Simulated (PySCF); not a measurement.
methylselanylethene (C₃H₆Se), SMILES C=C[Se]C. Atoms are numbered in the order given.

```xyz
10

C      2.1782    -1.0065    -0.4088
C      0.9572    -0.9372     0.1303
Se    -0.2008     0.5700    -0.0200
C     -1.8883    -0.3793     0.2971
H      2.5850    -0.2104    -1.0396
H      2.8189    -1.8731    -0.2220
H      0.5655    -1.7493     0.7533
H     -2.0959    -1.0846    -0.5183
H     -2.6787     0.3826     0.3338
H     -1.8508    -0.9065     1.2605
```

Geometry: B3LYP-D3(BJ)/def2-SVP. Other conformers were not sampled.

Two levels are set side by side: PBE/pcSseg-1 (PySCF) and KT2/pcSseg-1 (PySCF). GIAO shifts against Me2Se (⁷⁷Se), TMS (¹H), TMS (¹³C) at the same level; non-relativistic, no solvent, atoms listed together averaged. Differences are taken from unrounded values.

```csv
quantity,KT2
δ(¹³C) of C1 (ppm),114.9
δ(¹³C) of C2 (ppm),141.5
δ(⁷⁷Se) of Se3 (ppm),200.1
δ(¹³C) of C4 (ppm),19.0
"δ(¹H) of H5, H6 (ppm)",5.73
δ(¹H) of H7 (ppm),6.48
```

Task: What does PBE give, and how far is it from KT2? (An estimate is asked for; the answer gives what the named calculation found.)

Result: 
| quantity | PBE | PBE minus KT2 |
|---|---|---|
| δ(¹³C) of C1 (ppm) | 121.4 | 6.5 |
| δ(¹³C) of C2 (ppm) | 151.4 | 10.0 |
| δ(⁷⁷Se) of Se3 (ppm) | 204.2 | 4.1 |
| δ(¹³C) of C4 (ppm) | 19.9 | 0.9 |
| δ(¹H) of H5, H6 (ppm) | 5.85 | 0.12 |
| δ(¹H) of H7 (ppm) | 6.67 | 0.19 |

Rough cost on one machine, each run with all the roots and properties that it gave: KT2 against PBE within a factor of 2.
